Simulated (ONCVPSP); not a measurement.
Pseudopotential generation for Os: ONCV, LDA (Perdew-Zunger), scalar-relativistic.

osmium (Os), optimised norm-conserving Vanderbilt (ONCV), made with ONCVPSP 4.0.1 (LDA (Perdew-Zunger), scalar-relativistic). Core [Xe] 4f14, reference 5d6 6s0.5 (charge +1.5). Waves: 6s: rc 1.95 bohr, ncon 4, nbas 9, qcut 2.9 1/bohr, 2 projectors, debl 2 Ha; p scattering state at 0.09 Ha: rc 1.65 bohr, ncon 3, nbas 8, qcut 5.7 1/bohr, 1 projector; 5d: rc 1.90 bohr, ncon 4, nbas 8, qcut 6.8 1/bohr, 1 projector; f scattering state at 0.46 Ha: rc 1.80 bohr, ncon 3, nbas 6, qcut 5.6 1/bohr, 3 projectors, debl 1.1 Ha. Local part: polynomial inside 1.10 bohr (lpopt 5, dvloc0 0 Ha). Core correction: none.

All-electron outer shells of the reference configuration (LDA (Perdew-Zunger), scalar-relativistic, ld1.x):

```csv
shell,level (eV),outermost node (bohr),outermost maximum (bohr)
5p,-63.65,0.55,1.03
5d,-18.72,0.60,1.36
6s,-17.27,1.20,2.36
```

**Question.** Does the generator finish with these settings?

**Answer.** No. ONCVPSP 4.0.1 stopped with "optimize: ERROR ps0norm > uunorm, code will stop": the continuity conditions at rc already need more norm inside rc than the all-electron wave has, so norm conservation cannot be met. It happened in the s channel.

The ONCVPSP run behind this lasted 0.29 s of wall time on one thread (processor not recorded).
